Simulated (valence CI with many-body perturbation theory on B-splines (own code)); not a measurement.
# A CI+MBPT run for Hs36+

Computed by valence CI with perturbative core correlation (CI+MBPT): four valence electrons over a frozen Dirac-Fock core [Xe] 4f14, a basis of 6 s, 6 p, 5 d, 5 f, 1 g functions for each j, with the one-electron correlation potential Σ1 (screened to all orders), the two-electron term Σ2, the three-electron term Σ3, Breit, model QED; selected single and double excitations, second order for the rest, scaled by the run's own slope (own B-spline code, finite nucleus).

Command, and the settings that its task file holds:

```sh
python run_cv.py task.json out
```

```
atom Hs  Z=108  mass_number=269  rms_radius_fm=5.9666
core [Xe] 4f14
valence 5d4
avg = 1
basis = S
breit = 1
cap = 10000
capref = 1200
cscale = 1
de = 0.0
dress = 0
eps = 2e-08
extrap = 1
h = 0.27
hh = 1
l2 = 3
lcore = 2
maxit = 60
n2 = 5
natural = 1
nlev = 21
nno = [3, 3, 3, 3, 1]
nroot = 26
nsp = [3, 3, 2, 2, 0]
pt2 = 1
qed = 1
rpa = 1
s1 = 1
s2 = 1
s3 = 1
screen = 1
tol = 2e-05
whole = 1
```

It took 25 s on 1 thread of Arm Neoverse V2, with other jobs on the host.

Log. The first blocks belong to the next ion, which gives the ionisation energy. Fields: 2J, parity (1 odd), roots, reference size, generating configurations, candidates as configurations/state functions, variational space P, stored matrix elements, Davidson steps; e2 is the range of second-order energies in hartree. The first line gives the box (bohr), its intervals, the orbitals and the steps of their self-consistent field. Window is the range of levels sought, series limit the energy at which the first omitted orbital would enter, core excitation an estimate of the first excitation out of the core, left out the lowest levels not solved, and shifts from estimates the range by which levels moved from their first estimate, all in cm⁻¹.

```
rmax 5.1 intervals 58 orbitals 40 references ['5d4', '5d3 5f', '5d3 6s', '5d3 6p', '5d2 5f2'] scf 4 t 1.3
2J=3 par=0 roots 2 ref 38 generators 4 cand 1144/2800 P 429/999 nnz 0 it 0
2J=3 par=0 roots 2 ref 38 generators 7 cand 1034/2559 P 663/1614 nnz 0 it 4
   second order: generators 14 cand 1926/4484 e2 -0.00001 -0.00000
reference levels 845, estimated 34, window 768178 1/cm; series limit 3452878, core excitation 1215188
2J=0 par=0 roots 4 ref 28 generators 8 cand 2746/6322 P 1068/1985 nnz 0 it 4
2J=0 par=0 roots 4 ref 28 generators 12 cand 3668/8647 P 1386/2831 nnz 1.1e+06 it 4
   second order: generators 22 cand 4452/10095 e2 -0.00002 -0.00001
2J=2 par=0 roots 4 ref 51 generators 7 cand 3156/18950 P 727/3566 nnz 3e+06 it 5
2J=2 par=0 roots 4 ref 51 generators 11 cand 3586/21539 P 1138/5589 nnz 5.8e+06 it 5
   second order: generators 20 cand 4923/30133 e2 -0.00003 -0.00002
2J=8 par=0 roots 6 ref 91 generators 7 cand 3288/32372 P 511/3627 nnz 3.1e+06 it 4
2J=8 par=0 roots 6 ref 91 generators 13 cand 3863/39867 P 1177/7926 nnz 1.2e+07 it 6
   second order: generators 22 cand 4983/56162 e2 -0.00004 -0.00002
2J=4 par=0 roots 7 ref 88 generators 9 cand 3324/29037 P 546/3613 nnz 3e+06 it 4
2J=4 par=0 roots 7 ref 88 generators 14 cand 4527/40382 P 1289/8679 nnz 1.3e+07 it 7
   second order: generators 26 cand 5538/48059 e2 -0.00004 -0.00001
2J=6 par=0 roots 6 ref 85 generators 7 cand 3323/33117 P 468/3608 nnz 3.1e+06 it 4
2J=6 par=0 roots 6 ref 85 generators 13 cand 4561/47434 P 1127/8448 nnz 1.4e+07 it 5
   second order: generators 23 cand 5003/54197 e2 -0.00003 -0.00002
2J=10 par=0 roots 2 ref 67 generators 2 cand 692/3261 P 547/3593 nnz 3.5e+06 it 4
2J=10 par=0 roots 2 ref 67 generators 7 cand 3010/26113 P 853/5283 nnz 6.5e+06 it 5
   second order: generators 15 cand 4442/46519 e2 -0.00003 -0.00003
2J=12 par=0 roots 2 ref 55 generators 2 cand 426/1554 P 692/3114 nnz 2.6e+06 it 3
2J=12 par=0 roots 2 ref 55 generators 8 cand 3349/27223 P 867/3899 nnz 3.5e+06 it 5
   second order: generators 13 cand 4208/35313 e2 -0.00002 -0.00002
left out: unestimated 1766217, estimated 1036513, shifts from estimates -101 to 0
operators 5.1
```

The Davidson iterations converged. The settings are bad on purpose, so the numbers may not be properties of the ion.

No measured spectrum was set against this ion. As an estimate, large intervals hold to a few tenths of a per cent, small ones and those within an open d or f shell to about a per cent. Only levels of the ground parity were solved; by the run's estimate the other parity begins above the list, which can be wrong where configurations are misplaced.

```yaml
Valence_energy: -193.4173 hartree
Ionisation_energy: "1253.3 eV (NIST: 1253 ± 5 eV (theoretical))"
Reference_configurations_for_the_orbitals: 5d4, 5d3 5f, 5d3 6s, 5d3 6p, 5d2 5f2
Radial_orbitals: 40
Box_radius: 5.093 bohr
Largest_variational_space: 8679
Lowest_levels: (5d3/2^4) J=0 0, (5d3/2^3 5d5/2) J=1 234850, (5d3/2^3 5d5/2) J=4 269870, (5d3/2^3 5d5/2) J=2 274190, (5d3/2^3 5d5/2) J=3 282760, (5d3/2^2 5d5/2^2) J=0 [a] 489870, (5d3/2^2 5d5/2^2) J=2 [a] 490510, (5d3/2^2 5d5/2^2) J=4 [a] 503110, (5d3/2^2 5d5/2^2) J=3 [a] 504810, (5d3/2^2 5d5/2^2) J=5 519300, (5d3/2^2 5d5/2^2) J=1 524610, (5d3/2^2 5d5/2^2) J=6 530750, (5d3/2^2 5d5/2^2) J=3 [b] 533430, (5d3/2^2 5d5/2^2) J=2 [b] 538900 cm⁻¹
```

Levels are named by their leading jj configuration (3d3/2^4 stands for four electrons in 3d with j = 3/2), which in mixed levels can hold well under half, so a name can repeat and another be missing. Letters in brackets count levels of one name in rising energy.
